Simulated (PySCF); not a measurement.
# [Ac(NH3)]3+ at several levels of theory

Computed with PySCF 2.14.0 (density fitting, no spin-orbit coupling) at the geometry relaxed with PBE0:

```xyz
5
[Ac(NH3)]3+ (singlet)
Ac    0.0000    0.0000   -0.1306
N     0.0000    0.0000    2.4172
H     0.9351    0.0000    2.8771
H    -0.4676    0.8098    2.8771
H    -0.4675   -0.8098    2.8771
```

```tsv
level	basis	state	HOMO (eV)	gap (eV)	charge on Ac1 (e)	population of f-type functions on Ac1 (core shells left out)	dipole about the centre of mass (D)	largest force component (eV/Å)
PBE0	Ac Stuttgart RSC 1997 with ECP60, N def2-SVP, H def2-SVP	singlet	-26.05	8.14	2.53	0.08	4.13	0.01
TPSSh	the same	singlet	-25.27	6.92	2.52	0.09	4.19	0.13
PBE0	Ac Stuttgart RSC 1997 with ECP60, N def2-TZVP, H def2-TZVP	singlet	-25.98	8.08	2.58	0.07	4.19	0.42
```

Charges are Mulliken's, which hang on the basis. The relaxation used the grid (50, 194), these runs (75, 302) or, all-electron (x2c bases, spin-free X2C Hamiltonian), (99, 590).

Question: What does BLYP with Ac Stuttgart RSC 1997 with ECP60, N def2-SVP, H def2-SVP give here?

Answer: state singlet, HOMO (eV) -24.46, gap (eV) 5.54, charge on Ac1 (e) 2.48, population of f-type functions on Ac1 (core shells left out) 0.09, dipole about the centre of mass (D) 4.37, largest force component (eV/Å) 0.38. Time: 7.4 s on 2 threads of Arm Neoverse V1 (shared host), from an already converged density.

In the first row's basis the gap widens with exact exchange: 5.5 eV for BLYP (none); 6.9 to 8.1 eV for TPSSh, PBE0 (a fixed share).
